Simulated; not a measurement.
The numbers below are computed, except where a source is named.
Species: neutral ytterbium. Configuration: [Xe] 4f14 6s1.5 5d0.5 (fractional occupations, a model configuration). Level of theory: scalar-relativistic Kohn-Sham, PBE, spin-unpolarised, spherical densities, point nucleus (a radial shooting solver on a logarithmic mesh with Libxc functionals).

Radial electron density D(r) = 4 pi r^2 rho(r):

r (bohr)  D(r) (e/bohr)
0.003638          38.32
0.004304          46.56
0.005051          55.19
0.005975          64.70
0.007011          73.70
0.008228          81.96
0.009733          89.00
0.01142           93.34
0.0134            94.84
0.01586           93.34
0.01861           89.78
0.02184           85.85
0.02583           83.90
0.03031           86.47
0.03557           94.48
0.04208           107.3
0.04938           119.6
0.05795           126.6
0.06855           124.1
0.08044           113.5
0.0944            101.4
0.1117            96.57
0.131             102.6
0.155             112.6
0.1819            112.7
0.2135            97.29
0.2525            72.57
0.2963            56.60
0.3478            55.81
0.4114            63.31
0.4828            64.80
0.5665            55.55
0.6702            40.01
0.7865            27.33
0.9229            19.57
1.092             14.98
1.281             11.57
1.503             8.175
1.779             4.979
2.087             2.804
2.449             1.560
2.897            0.9558
3.4              0.7016
4.022            0.5273
4.72             0.3670
5.539            0.2207
6.552            0.1098
7.689           0.04912
9.023           0.01984
10.67          0.007190
12.53          0.002625
14.7          0.0008898
17.39         0.0002456

D(r) has 4 maxima, at r = 0.0134, 0.0608, 0.169, 0.456 bohr, and minima at 0.0258, 0.110, 0.324 bohr, inside which lie 1.92, 11.09, 29.75 electrons.

Timing: the run behind this took 0.56 s of wall time on one thread of Arm Neoverse N1. The host was shared, so the time is rough.
